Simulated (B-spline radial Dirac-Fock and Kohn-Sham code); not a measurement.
ΔSCF core binding energies without Breit or QED terms, calculated with an atomic code on a B-spline grid.

A sound run for the No⁷⁺ ion in the configuration [Rn] 5f9: The ground state converged in 10 iterations, with total energy -36728.97836 Ha, virial ratio 1.76617 and highest orbital energy -121.20 eV. ΔSCF binding energies: K (1s) 150390.5 eV, L3 (2p3/2) 22060.4 eV, M5 (3d5/2) 4882.5 eV.

A second run, with one unsound setting: The ground state had not converged after 91 iterations, with total energy -36726.35728 Ha, virial ratio 1.76446 and highest orbital energy -92.59 eV. ΔSCF binding energies: K (1s) 150427.2 eV, L3 (2p3/2) 22094.5 eV, M5 (3d5/2) 4911.9 eV (not all states converged, so these are not final).

```
iter   energy (Ha)        error
   1   -36693.61329250  5.54e+00
   2   -36719.83785022  9.18e-01
   3   -36719.96244113  9.11e-01
   4   -36720.08540176  9.04e-01
   5   -36720.20675234  8.98e-01
   6   -36720.32651290  8.91e-01
   7   -36720.44470321  8.85e-01
   8   -36720.56134281  8.78e-01
   9   -36720.67645102  8.72e-01
  17   -36721.54443077  8.22e-01
  25   -36722.32482386  7.75e-01
  33   -36723.02606508  7.30e-01
  41   -36723.65582031  6.87e-01
  49   -36724.22105295  6.47e-01
  57   -36724.72808477  6.09e-01
  65   -36725.18265172  5.73e-01
  73   -36725.58995509  5.38e-01
  81   -36725.95470835  5.06e-01
  89   -36726.28118016  4.77e-01
  91   -36726.35727774  4.71e-01
```

Problem. Which fault fits the second run best?
A. box too small
B. damping too heavy
C. mesh too coarse
D. nuclear radius in wrong units

Solution. B. The input had damp = 0.995; ndamp = 100: damp is so close to 1 that the orbitals hardly move in each step.
